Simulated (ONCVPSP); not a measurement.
**Ac (Z = 89): ONCV pseudisation with PBEsol, scalar-relativistic reference atom.**

| Item | Value |
| --- | --- |
| Element | Ac |
| Generator | ONCVPSP 4.0.1 |
| Type | optimised norm-conserving Vanderbilt (ONCV) |
| Functional | PBEsol |
| Relativity | scalar-relativistic |
| Frozen core | [Xe] 4f14 5d10 |
| Valence charge | 11 |
| Reference configuration | 6s2 6p6 6d1 7s1 (charge +1) |
| Partial waves | 6s+7s: rc 2.50 bohr, ncon 5, nbas 8, qcut 5.1 1/bohr, 2 projectors; 6p: rc 2.35 bohr, ncon 5, nbas 8, qcut 6.9 1/bohr, 2 projectors, debl 3.3 Ha; 6d: rc 3.55 bohr, ncon 3, nbas 7, qcut 4.8 1/bohr, 1 projector; f scattering state at 0.09 Ha: rc 3.20 bohr, ncon 5, nbas 8, qcut 3 1/bohr, 3 projectors, debl 3.4 Ha |
| Local potential | polynomial inside 1.50 bohr (lpopt 5, dvloc0 0 Ha) |
| Core correction | none |

All-electron outer shells of the reference configuration (PBEsol, scalar-relativistic, ld1.x):

```csv
shell,level (eV),outermost node (bohr),outermost maximum (bohr)
6s,-46.45,0.83,1.45
6p,-25.91,0.95,1.75
7s,-8.71,1.89,3.57
6d,-7.48,1.17,2.58
```

Task: Is a potential produced?

Result: No. ONCVPSP 4.0.1 stopped with "ERROR pspot: first pseudo wave function has node, program will stop": the optimised pseudo-wave of the first projector has a node, so the radial equation cannot be inverted for a potential. It happened in the p channel.

Run time: the ONCVPSP run behind this lasted 0.97 s of wall time on one thread (processor not recorded).
